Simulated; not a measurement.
Values are calculated unless marked as measured or tabulated.
The uranium ion U58+, configuration [Ar] 3d10 4s2 4p4 (the NIST ground configuration).

Level of theory: Dirac Kohn-Sham, PBE, spin-unpolarised, spherical densities, point nucleus; open shells are shared between the two j in proportion to 2j + 1 (a radial shooting solver on a logarithmic mesh with Libxc functionals).

Energy parts (eV):
| part | energy |
|---|---|
| total | -689982.02 |
| kinetic | 862298.16 |
| electron-nucleus | -1662239.70 |
| Hartree | 119309.11 |
| exchange-correlation | -9349.58 |

Orbitals (lengths in bohr, moments of r in powers of bohr; r(max) is where P^2 peaks):
1s1/2: occ. 2; eigenvalue (eV) -119225.0; r(max) 0.008110; <1/r> 123.1; <r> 0.01364; small-component weight 1.28e-01
2s1/2: occ. 2; eigenvalue (eV) -24988.44; r(max) 0.04848; <1/r> 31.14; <r> 0.05640; small-component weight 3.02e-02
2p1/2: occ. 2; eigenvalue (eV) -24221.00; r(max) 0.03461; <1/r> 31.00; <r> 0.04569; small-component weight 3.02e-02
2p3/2: occ. 4; eigenvalue (eV) -20380.05; r(max) 0.04353; <1/r> 22.82; <r> 0.05588; small-component weight 2.56e-02
3s1/2: occ. 2; eigenvalue (eV) -8662.750; r(max) 0.1358; <1/r> 11.52; <r> 0.1449; small-component weight 1.07e-02
3p1/2: occ. 2; eigenvalue (eV) -8326.496; r(max) 0.1257; <1/r> 11.40; <r> 0.1359; small-component weight 1.06e-02
3p3/2: occ. 4; eigenvalue (eV) -7407.525; r(max) 0.1428; <1/r> 9.241; <r> 0.1531; small-component weight 9.30e-03
3d3/2: occ. 4; eigenvalue (eV) -6896.582; r(max) 0.1095; <1/r> 9.119; <r> 0.1317; small-component weight 9.13e-03
3d5/2: occ. 6; eigenvalue (eV) -6707.419; r(max) 0.1141; <1/r> 8.685; <r> 0.1368; small-component weight 8.80e-03
4s1/2: occ. 2; eigenvalue (eV) -4184.912; r(max) 0.2866; <1/r> 5.534; <r> 0.2887; small-component weight 4.83e-03
4p1/2: occ. 1.33333; eigenvalue (eV) -4036.291; r(max) 0.2807; <1/r> 5.451; <r> 0.2834; small-component weight 4.75e-03
4p3/2: occ. 2.66667; eigenvalue (eV) -3722.000; r(max) 0.3072; <1/r> 4.698; <r> 0.3080; small-component weight 4.33e-03

The highest occupied level is 4p3/2 at -3722.0 eV. Summed over all electrons, <r^2> = 1.037 bohr^2, which gives a Langevin (diamagnetic) susceptibility term of -0.821 x 10^-6 cm^3/mol.

Time and hardware: the run behind this took 0.09 s of wall time on one thread (processor not recorded).
